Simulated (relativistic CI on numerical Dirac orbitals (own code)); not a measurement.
# Slater and spin-orbit integrals, Og⁹⁴⁺

Calculated at this level of theory: Dirac-Coulomb-Breit CI, separate exchange-only KLI orbitals for each configuration, a model potential for QED, unscaled Slater integrals (own radial code, finite nucleus).

Slater integrals F^k, G^k are unscaled and averaged over j, outside the closed core [Ne]; ζ comes from projecting the Hamiltonian with its Breit term on Σ l·s of the shell.

- 3s2 3p6 3d6: F^2(3d,3d) = 1.0578e+06, F^4(3d,3d) = 682370, ζ(3d) = 2.0229e+06 cm⁻¹; <r>(3d) = 0.09608, <r^2>(3d) = 0.01071 (bohr units).
- 3s2 3p5 3d7: ζ(3p) = 2.069e+07, F^2(3d,3d) = 1.0573e+06, F^4(3d,3d) = 682040, F^2(3p,3d) = 936740, G^1(3p,3d) = 1.0097e+06, G^3(3p,3d) = 664020, ζ(3d) = 2.0159e+06 cm⁻¹; <r>(3p) = 0.1016, <r^2>(3p) = 0.01224, <r>(3d) = 0.09611, <r^2>(3d) = 0.01072 (bohr units).
- 3s2 3p4 3d8: F^2(3p,3p) = 905520, ζ(3p) = 2.0697e+07, F^2(3d,3d) = 1.0568e+06, F^4(3d,3d) = 681690, F^2(3p,3d) = 936550, G^1(3p,3d) = 1.0098e+06, G^3(3p,3d) = 663990, ζ(3d) = 2.009e+06 cm⁻¹; <r>(3p) = 0.1016, <r^2>(3p) = 0.01224, <r>(3d) = 0.09615, <r^2>(3d) = 0.01073 (bohr units).

(1) Give the Racah parameters of the d shell in 3s2 3p6 3d6.

Averages of the first 10 configurations, taken without configuration mixing, which lowers the lowest level and can move excited configurations by several eV; other configurations of the list can lie among them:

```json
{"Configuration": "3s2 3p6 3d6", "Parity": "even", "States": "210", "Average energy above the lowest level (eV)": "1019.5"}
{"Configuration": "3s2 3p5 3d7", "Parity": "odd", "States": "720", "Average energy above the lowest level (eV)": "3324.6"}
{"Configuration": "3s2 3p4 3d8", "Parity": "even", "States": "675", "Average energy above the lowest level (eV)": "5645.2"}
{"Configuration": "3s 3p6 3d7", "Parity": "even", "States": "240", "Average energy above the lowest level (eV)": "6352.5"}
{"Configuration": "3p6 3d8", "Parity": "even", "States": "45", "Average energy above the lowest level (eV)": "11708.2"}
{"Configuration": "3s2 3p6 3d5 4s", "Parity": "even", "States": "504", "Average energy above the lowest level (eV)": "5837.2"}
{"Configuration": "3s 3p5 3d8", "Parity": "odd", "States": "540", "Average energy above the lowest level (eV)": "8654.9"}
{"Configuration": "3s2 3p6 3d5 4p", "Parity": "odd", "States": "1512", "Average energy above the lowest level (eV)": "6995.3"}
{"Configuration": "3s2 3p6 3d5 4d", "Parity": "even", "States": "2520", "Average energy above the lowest level (eV)": "7893.7"}
{"Configuration": "3s2 3p4 3d7 4s", "Parity": "even", "States": "3600", "Average energy above the lowest level (eV)": "10435.6"}
```

Results:

(1) B = F²/49 − 5F⁴/441 = 13851 cm⁻¹ and C = 35F⁴/441 = 54156 cm⁻¹.

Run time: the run behind this took 2.7 s on one thread (processor not recorded).
